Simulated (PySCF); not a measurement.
From one molecule to another.

First species: C4H7F3O.
Structure used (PBE0-D3(BJ)/def2-SVP), in Å, numbered top down from 1:
```xyz
15
C4H7F3O angstrom
C     -2.441    0.648    0.557
O     -1.471   -0.233    0.083
C     -0.170    0.231    0.266
C      0.779   -0.802   -0.307
C      2.227   -0.422   -0.161
F      2.575   -0.279    1.124
F      2.499    0.738   -0.773
F      3.029   -1.349   -0.690
H     -3.426    0.200    0.367
H     -2.396    1.629    0.044
H     -2.340    0.829    1.645
H      0.050    0.390    1.342
H     -0.017    1.206   -0.240
H      0.572   -0.948   -1.377
H      0.630   -1.768    0.196
```

Second species: Cu(NCMe)(SeMe), C3H6CuNSe (singlet state).
SMILES: `CC#[N]->[Cu][Se]C`

Levels: B3LYP/def2-SVPD for dipole moment, HOMO energy, LUMO energy, HOMO–LUMO gap, static isotropic polarisability and electronic spatial extent ⟨r²⟩ about the centre of nuclear charge; TDDFT B3LYP/def2-SVPD for lowest singlet excitation; TDA B3LYP/def2-SVPD for lowest triplet excitation (Tamm–Dancoff); PBE0-D3(BJ)/def2-SVP for rotational constant A and rotational constant C. Geometries: PBE0-D3(BJ)/def2-SVP. Each species is one conformer at its optimised geometry, gas phase, non-relativistic unless stated. Electronic properties by PySCF.

The conformers computed, where there is a choice (atom-mapped SMILES and torsion angles):
- `[CH3:1][O:2][CH2:3][CH2:4][C:5]([F:6])([F:7])[F:8]`: C1–O2–C3–C4 -179°, O2–C3–C4–C5 180°, C3–C4–C5–F6 61°

Task: Which has the higher LUMO energy?

Result: The first: 0.30 eV against -1.21 eV, a difference of 1.51 eV.

Task: Which of the two has the higher HOMO energy, and by how much?

Result: The second: -4.65 eV against -7.67 eV, a difference of 3.02 eV.

Task: Which of the two has the higher rotational constant C, and by how much?

Result: The first: 0.896 GHz against 0.506 GHz, a difference of 0.390 GHz.

Task: Which has the higher S1 energy?

Result: The first: 6.96 eV against 2.72 eV, a difference of 4.24 eV.

Task: Which has the higher rotational constant A?

Result: The second: 9.091 GHz against 4.796 GHz, a difference of 4.295 GHz.

Task: Which of the two has the higher HOMO–LUMO gap, and by how much?

Result: The first: 7.97 eV against 3.44 eV, a difference of 4.53 eV.

Task: Which of the two has the higher static isotropic polarisability, and by how much?

Result: The second: 111.6 au against 58.8 au, a difference of 52.8 au.

Task: Which has the higher dipole moment?

Result: The second: 10.39 D against 2.26 D, a difference of 8.13 D.

On the first: The principal polarisabilities are 52.7, 54.4 and 69.1 au; their mean is the isotropic value. The dipole equals about 7.5 × 10⁻³⁰ C·m (1 D = 3.33564 × 10⁻³⁰ C·m).

On the second: The principal polarisabilities are 79.5, 86.3 and 169.1 au; their mean is the isotropic value. The dipole equals about 34.6 × 10⁻³⁰ C·m (1 D = 3.33564 × 10⁻³⁰ C·m). The calculation is non-relativistic and has no spin–orbit coupling, an omission that weighs most on selenium.

Wall-clock times with 12 to 15 atoms in the input: PBE0-D3(BJ)/def2-SVP geometry optimisation (2 runs), 83 s to 1.7 min each; TDDFT B3LYP/def2-SVPD (2 runs), 56 s to 2.2 min each. They ran on one thread of Intel Xeon Platinum 8375C (where recorded). The times give a sense of scale, and aren't a controlled comparison. Some hosts were shared with other jobs, which can slow a run.
